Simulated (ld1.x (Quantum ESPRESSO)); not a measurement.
# mendelevium, TM semilocal: configuration errors across variants

| Item | Value |
| --- | --- |
| Element | Md (Z = 101) |
| Generator | ld1.x (Quantum ESPRESSO) 7.5 |
| Type | norm-conserving Troullier–Martins (semilocal form) |
| Functional | LDA (PZ) |
| Relativity | scalar-relativistic |
| Frozen core | [Xe] 4f14 5d10 5f12 |
| Valence charge | 11 |
| Reference configuration | 6s2 6p6 6d1 7s2 7p0 |
| Partial waves | 6p (bound): rc 1.90 bohr; 6d (bound): rc 3.65 bohr; 6s (bound): rc 1.75 bohr |
| Local potential | the s channel |
| Core correction | none |

Occupied shells without a wave of their own: 7s. They enter only through the test configuration that unscreens the potential.

All-electron excitation energies from the reference (eV): (1) 6s2 6p6 6d1 7s1 7p0 7.983; (2) 6s2 6p6 6d1 7s0 7p0 22.103; (3) 6s2 6p6 6d0 7s0 7p0 41.381; (4) 6s2 6p6 6d2 7s1 7p0 3.516; (5) 6s2 6p6 6d1.5 7s1.5 7p0 1.749.

In the semilocal form every listed channel keeps its own potential, so the choice of the local channel does not act on these tests. It acts once the file is put into the separable form.

A semilocal file is local in each channel, so a ghost entry of none says nothing of the separable form that plane-wave codes build from it.

For the base: The 7s level has no wave, so the channel is fitted at the deeper level alone: the likely source of the large errors.

On the changes marked as counting shells twice: ld1.x takes every shell without a wave as core, so the model core holds the marked electrons as well and exchange and correlation see them twice. This cancels in the reference configuration, but the file is broken for other ones, and its errors say nothing about a proper core correction.

Tests that are not counted but printed errors over 1 eV. “base”: 6s2 6p6 6d1 7s0 7p2 (solver errors, printed error -25.7 eV); 6s2 6p6 6d1 7s0 7p1 (solver errors, printed error -11.0 eV). “wave 6p (bound): rc 1.90 bohr becomes 6p (bound): rc 2.44 bohr”: 6s2 6p6 6d1 7s0 7p2 (solver errors, printed error -892 eV); 6s2 6p6 6d1 7s0 7p1 (solver errors, printed error -11.0 eV). “local potential the p channel”: 6s2 6p6 6d1 7s0 7p2 (solver errors, printed error -25.7 eV); 6s2 6p6 6d1 7s0 7p1 (solver errors, printed error -11.0 eV). “core correction a·sin(br)/r model core inside 1.92 bohr (7s counted twice)”: 6s2 6p6 6d1 7s0 7p2 (solver errors, printed error -16.2 eV); 6s2 6p6 6d1 7s0 7p1 (solver errors, printed error -11.5 eV). “wave 6d (bound): rc 3.65 bohr becomes 6d (bound): rc 3.14 bohr”: 6s2 6p6 6d1 7s0 7p2 (solver errors, printed error -25.2 eV); 6s2 6p6 6d1 7s0 7p1 (solver errors, printed error -11.0 eV).

3 further variants failed, have other tests or too few solved ones, and are left out.

The file “base” misses its own reference levels by 0.8 eV. The file “wave 6p (bound): rc 1.90 bohr becomes 6p (bound): rc 2.44 bohr” misses its own reference levels by 0.8 eV. The file “local potential the p channel” misses its own reference levels by 0.8 eV. The file “core correction a·sin(br)/r model core inside 1.92 bohr (7s counted twice)” misses its own reference levels by 0.8 eV. The file “wave 6d (bound): rc 3.65 bohr becomes 6d (bound): rc 3.14 bohr” misses its own reference levels by 0.8 eV.

Errors AE − PS in meV (a dash: test not solved or not reliable):

| change | (1) | (2) | (3) | (4) | (5) | bound ghosts |
| --- | --- | --- | --- | --- | --- | --- |
| base | -1070 | -2713 | -3611 | -820 | -416 | none |
| wave 6p (bound): rc 1.90 bohr becomes 6p (bound): rc 2.44 bohr | -1070 | -2709 | -3591 | -820 | -416 | none |
| local potential the p channel | -1070 | -2713 | -3611 | -820 | -416 | none |
| core correction a·sin(br)/r model core inside 1.92 bohr (7s counted twice) | -1185 | -3247 | -4757 | -829 | -418 | none |
| form changed from semilocal to separable (Kleinman–Bylander), still TM; local potential all-electron potential smoothed inside 1.95 bohr (lloc = -1) | +234 | +604 | +789 | +175 | +89 | none |
| wave 6d (bound): rc 3.65 bohr becomes 6d (bound): rc 3.14 bohr | -1068 | -2699 | -3637 | -820 | -416 | none |

(1) Give the same row for: all radii scaled by about 0.86 (s 1.50, p 1.64, d 3.14 bohr).

## Answers

(1) -288, -711, -1006, -220, -112; bound ghosts: none. Not counted: 6s2 6p6 6d1 7s0 7p2 (solver errors, printed error -23.1 eV); 6s2 6p6 6d1 7s0 7p1 (solver errors, printed error -2.9 eV).

Run times: 7 timed runs behind this needed 2.4 to 3.6 s of wall time each (median 2.5 s), on one thread (processor not recorded).
